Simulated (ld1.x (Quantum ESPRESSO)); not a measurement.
# Building the TM potential for Rb (PBE, scalar-relativistic).

rubidium (Rb), norm-conserving Troullier–Martins (Kleinman–Bylander form), made with ld1.x (Quantum ESPRESSO) 7.5 (PBE, scalar-relativistic). Core [Ar] 3d10, reference 4s2 4p6 5s0.75 5p0.25. Waves: 4s (bound): rc 2.35 bohr; 4p (bound): rc 2.80 bohr; 4d channel at -0.1 Ry: rc 2.15 bohr. Local part: the d channel. Core correction: none.

Occupied shells without a wave of their own: 5p, 5s. They enter only through the test configuration that unscreens the potential.

All-electron outer shells of the reference configuration (PBE, scalar-relativistic, ld1.x):

```tsv
shell	level (eV)	outermost node (bohr)	outermost maximum (bohr)
3d	-104.34	–	0.39
4s	-32.27	0.62	1.25
4p	-16.33	0.64	1.42
5s	-2.42	1.79	4.32
5p	-0.92	2.20	6.21
```

Results:

```
Cutoffs needed           : 15 Ry and 30 Ry (the cutoffs (Ry, on a coarse ladder) from which the occupation-weighted sum of valence levels, in a spherical-Bessel basis at the reference potential, stays within 10 and 1 mRy of its value at 400 Ry)
Ghost test               : no extra level below or beside the all-electron valence levels (s, p, d, f tested) (spherical-Bessel basis up to 400 Ry, 20 bohr box)
Largest excitation error : -74 meV (all-electron minus pseudo) for 4s2 4p6 5s0 5p0, out of 6 test configurations
```

Generation and tests took about 3 s on one core of a shared server CPU.
